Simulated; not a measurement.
Consider the cleavage of the Si–Ga bond: `[CH3][Ga]([F])[SiH3]` + `C=C[Si](O)(O)O` → `C=C[Si](O)(O)O[SiH3]` + `[CH3][GaH][F]`.

Isolated molecules relaxed with PBE0-D4/def2-TZVP; ΔE leaves out vibrations. CBS: MP2 limit from def2 TZ/QZ plus the TZ coupled-cluster correction, frozen cores. DFT in def2-TZVPP. For Ga outer-core shells are correlated without core-valence functions, which leaves a few kJ/mol of doubt a bond. Scalar relativity is left out up to krypton. One conformer a species, not always the lowest.

```tsv
level	ΔE (kJ/mol)
r2SCAN-D4	-76.9
MP2/def2-TZVPP	-89.1
CCSD/def2-TZVPP	-85.8
CCSD(T)/def2-TZVPP	-82.5
```

Q: What does CCSD(T)/CBS give? (An estimate is asked.)

A: the program gave: -81.9 kJ/mol. The listed levels differ from it by 5.0, -7.2, -3.9, -0.6 kJ/mol.

Largest T1 diagnostic among the species: 0.014.

The D4 term adds −3.9 kJ/mol with B3LYP and −2.5 kJ/mol with PBE0; it sums over pairs of atoms, weighted by their polarisabilities, and B3LYP, whose exchange is more repulsive, gets the larger term. In def2-TZVPP, CCSD(T) changes the Hartree–Fock value by +25.9 kJ/mol (the triples alone add +3.3 kJ/mol) and MP2 changes it by +19.3 kJ/mol.

B3LYP here is the variant with VWN-RPA as its local correlation; programs differ in this.

CCSD(T)/CBS has its own doubt, a few kJ/mol and more with outer-core shells, so smaller differences from it don't rank the levels.

Wall-clock times of runs on species here (7 to 15 atoms): PBE0-D4/def2-TZVPP single point (4 runs), 1.3 to 5 s each on 2 to 4 threads, plus one NVIDIA H100 GPU for one of the runs; PBE0-D4/def2-TZVP vibrational analysis (3 runs), 39 s to 3.7 min each on 4 threads. They ran on AMD EPYC 7R13 or Arm Neoverse V1 (where recorded). Some hosts and some GPUs were shared with other jobs. The program was a development build.
